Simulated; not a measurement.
Values are calculated unless marked as measured or tabulated.
All-electron atom: Te4+ in [Ar] 3d10 4s2 4p5.5 4d10 5s2 6s0.5 (fractional occupations, a model configuration). Level of theory: scalar-relativistic Kohn-Sham, PBE, spin-polarised, spherical densities, finite nucleus; open shells are filled with parallel spins first (spin-orbit coupling, left out, can overturn this in heavy ions); Fermi nuclear charge, rms radius 4.7423 fm (a radial shooting solver on a logarithmic mesh with Libxc functionals).

Radial electron density D(r) = 4 pi r^2 rho(r):

```
   r/bohr * D(r) (the largest magnitude, 86.9, reaches the edge; | marks zero)
 0.004285 |           *
 0.004949 |              *
 0.005761 |                 *
 0.006707 |                    *
 0.007746 |                        *
 0.009017 |                            *
  0.01041 |                                *
  0.01212 |                                    *
  0.01411 |                                       *
   0.0163 |                                         *
  0.01898 |                                          *
  0.02191 |                                         *
  0.02551 |                                        *
   0.0297 |                                      *
   0.0343 |                                    *
  0.03993 |                                    *
  0.04611 |                                      *
  0.05368 |                                          *
    0.062 |                                               *
  0.07218 |                                                    *
  0.08403 |                                                      *
  0.09704 |                                                     *
    0.113 |                                                *
   0.1305 |                                          *
   0.1519 |                                      *
   0.1768 |                                      *
   0.2042 |                                         *
   0.2377 |                                             *
   0.2745 |                                            *
   0.3196 |                                     *
   0.3691 |                           *
   0.4297 |                  *
   0.5003 |              *
   0.5777 |              *
   0.6726 |               *
   0.7768 |               *
   0.9043 |             *
    1.053 |         *
    1.216 |     *
    1.415 |   *
    1.635 | *
    1.903 |*
    2.215 |*
    2.558 *
    2.978 *
     3.44 *
    4.004 *
    4.625 *
    5.384 *
    6.267 *
    7.238 *
    8.426 *
```

D(r) has 4 maxima, at r = 0.0194, 0.0861, 0.249, 0.723 bohr, and minima at 0.0381, 0.165, 0.529 bohr, inside which lie 1.99, 11.23, 28.96 electrons.

Run time: the run behind this needed 0.28 s (wall time) on one thread (processor not recorded).
